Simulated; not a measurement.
# Relaxing a trial structure of CH7InMgSi

The starting geometry of this gas-phase singlet was optimised with GFN2-xTB.

```xyz
11

C     0.6758    1.3006    0.3279
In   -1.5183   -0.2797    2.3075
Mg   -0.7865    0.8648   -1.2046
Si    1.4539   -0.3459    0.6673
H    -2.3873    0.0560    0.1406
H     2.1282   -0.5274    1.9968
H    -1.0870    0.9414   -2.7994
H     0.4258   -1.4806    0.6874
H     2.4470   -0.6861   -0.3707
H     1.4420    2.0620    0.1604
H     0.0787    1.6402    1.1967
```

Problem. Predict what becomes of its bonds when it is optimised with PBE-D3(BJ)/def2-SVP.

Solution. New bonds form, giving a structure with H5 bridging Mg3 and In2, given below by its coordinates. Contacts that close: In2–Mg3 (3.77 → 3.10 Å), In2–H5 (2.36 → 2.09 Å), Mg3–H5 (2.24 → 1.88 Å).

The energy falls by 0.59 eV over 22 steps:

| step | E − E(last) (eV) |
| --- | --- |
| 1 | 0.589 |
| 3 | 0.157 |
| 6 | 0.088 |
| 8 | 0.044 |
| 10 | 0.009 |
| 13 | 0.002 |
| 15 | 0.001 |
| 17 | 0.000 |
| 20 | 0.000 |
| 22 | 0.000 |

Final geometry (Å):

| atom | x (Å) | y (Å) | z (Å) |
| --- | --- | --- | --- |
| C | 0.4581 | 1.2097 | 0.6158 |
| In | -1.7116 | -0.0869 | 1.7319 |
| Mg | -0.9080 | 0.7887 | -1.1314 |
| Si | 1.4638 | -0.3487 | 0.8255 |
| H | -2.0672 | -0.4372 | -0.2928 |
| H | 2.7054 | -0.3147 | 1.6810 |
| H | -0.8053 | 1.3691 | -2.7452 |
| H | 0.5597 | -1.4045 | 1.4758 |
| H | 1.8168 | -0.9161 | -0.5282 |
| H | 0.9835 | 1.9033 | -0.0853 |
| H | 0.3772 | 1.7828 | 1.5628 |

Frequencies at the end are all real (lowest 54 cm⁻¹). Atoms past krypton carry core potentials, without spin–orbit terms. Run with an electronic-structure code, 49 s on 2 threads of Arm Neoverse V1, on a shared host.
